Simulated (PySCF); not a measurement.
C4H2BrF, SMILES C#C/C(Br)=C\F. Heavy atoms are numbered as in [CH:1]#[C:2]/[C:3]([Br:4])=[CH:5]\[F:6]. Hydrogens are named by the atom that carries them.

Geometry: PBE0-D3(BJ)/def2-SVP. The structure was generated by enumeration; whether it is a known compound was not checked.

Level of theory: PBE/def2-TZVP (PySCF).

ESP charges are fitted to the potential on shells at 1.4 to 2.0 van der Waals radii. Atomic charges (e), one atom of each kind:

```json
[
 {"atom": "C1 (CH)", "ESP fit": "-0.58", "meta-Löwdin": "-0.17", "IAO": "-0.20", "Mulliken": "-0.09"},
 {"atom": "C2", "ESP fit": "0.41", "meta-Löwdin": "?", "IAO": "-0.02", "Mulliken": "0.02"},
 {"atom": "C3", "ESP fit": "-0.41", "meta-Löwdin": "-0.08", "IAO": "-0.13", "Mulliken": "-0.09"},
 {"atom": "Br4", "ESP fit": "0.01", "meta-Löwdin": "?", "IAO": "0.05", "Mulliken": "-0.04"},
 {"atom": "C5 (CH)", "ESP fit": "0.26", "meta-Löwdin": "0.16", "IAO": "0.15", "Mulliken": "0.02"},
 {"atom": "F6", "ESP fit": "-0.13", "meta-Löwdin": "?", "IAO": "-0.22", "Mulliken": "-0.12"},
 {"atom": "H on C1", "ESP fit": "0.35", "meta-Löwdin": "?", "IAO": "0.21", "Mulliken": "0.17"},
 {"atom": "H on C5", "ESP fit": "0.10", "meta-Löwdin": "0.14", "IAO": "0.17", "Mulliken": "0.13"}
]
```

**Question.** Some entries are withheld; supply them. (An estimate is asked for; the answer gives what the named calculation found.)

**Answer.** 
- C2, meta-Löwdin: -0.03
- Br4, meta-Löwdin: 0.01
- F6, meta-Löwdin: -0.21
- H on C1, meta-Löwdin: 0.18

**Question.** Give the Mayer and Wiberg (Löwdin basis) orders of the bonds. (The exact figures need the calculation; the answer reports its results.)

**Answer.** 
```json
[
 {"bond": "C1–C2", "Mayer": "2.58", "Wiberg": "2.84"},
 {"bond": "C2–C3", "Mayer": "1.24", "Wiberg": "1.37"},
 {"bond": "C3–Br4", "Mayer": "1.07", "Wiberg": "1.54"},
 {"bond": "C3–C5", "Mayer": "1.68", "Wiberg": "1.88"},
 {"bond": "C5–F6", "Mayer": "1.15", "Wiberg": "1.83"}
]
```
